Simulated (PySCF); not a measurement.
C3H11AlO, charge -1, doublet, at the geometry of the source list (a state made from the parent by changing its charge; the spin is typed, not shown lowest) (in this run its highest filled SCF level lies above zero, so its values depend strongly on the basis, on diffuse functions most of all). Base run: TPSS/STO-3G (PySCF).

Here is a job for PySCF.
```python
from pyscf import gto, scf, dft

mol = gto.Mole()
mol.atom = '''
    Al    0.10960000   -0.11830000   -0.09920000
    C     1.11410000    1.39920000   -0.95560000
    H     1.80290000    1.01080000   -1.71340000
    H     1.74210000    1.95750000   -0.25210000
    H     0.49810000    2.14440000   -1.47530000
    C     1.07960000   -1.12560000    1.33950000
    H     1.43320000   -0.50290000    2.17090000
    H     1.97280000   -1.62070000    0.94490000
    H     0.47390000   -1.92070000    1.78840000
    C    -1.33550000   -1.05110000   -1.13940000
    H    -1.96270000   -0.38920000   -1.75070000
    H    -2.02020000   -1.64000000   -0.51910000
    H    -0.89510000   -1.76390000   -1.84420000
    O    -1.12560000    0.94590000    1.03830000
    H    -2.07790000    0.97520000    0.91980000
    H    -0.80930000    1.69930000    1.54730000
'''
mol.basis = 'sto-3g'
mol.charge = -1
mol.spin = 1
mol.verbose = 4
mol.build()

mf = dft.UKS(mol)
mf.xc = 'tpss'
mf.kernel()
```

Each row names what was changed in the base input (with any setting that the change needs).

| change | ΔE vs base (mEh) | grid points | electrons on the grid |
|---|---|---|---|
| base | 0.000 | 183504 | 50.99998 |
| grids.level = 0 | -70.929 | 12792 | 51.01450 |
| grids.prune = dft.gen_grid.sg1_prune | -0.195 | 79232 | 51.00008 |
| grids.atom_grid = (50, 194) | -0.189 | 105736 | 51.00004 |
| small_rho_cutoff = 0 | 0.000 | 183504 | 50.99998 |
| grids.radi_method = delley | 0.000 | 197824 | 50.99998 |
| grids.radi_method = mura_knowles | 0.000 | 174784 | 50.99999 |
| grids.level = 4 | -0.004 | 315568 | 51.00000 |
| grids.level = 5 | -0.004 | 473904 | 51.00000 |
| grids.atom_grid = (99, 590) | -0.004 | 520248 | 51.00000 |
| grids.level = 7 | -0.003 | 984088 | 51.00000 |

Open shells are given as the SCF converged; they aren't shown to be the lowest states, and a large step between rows can be another state.
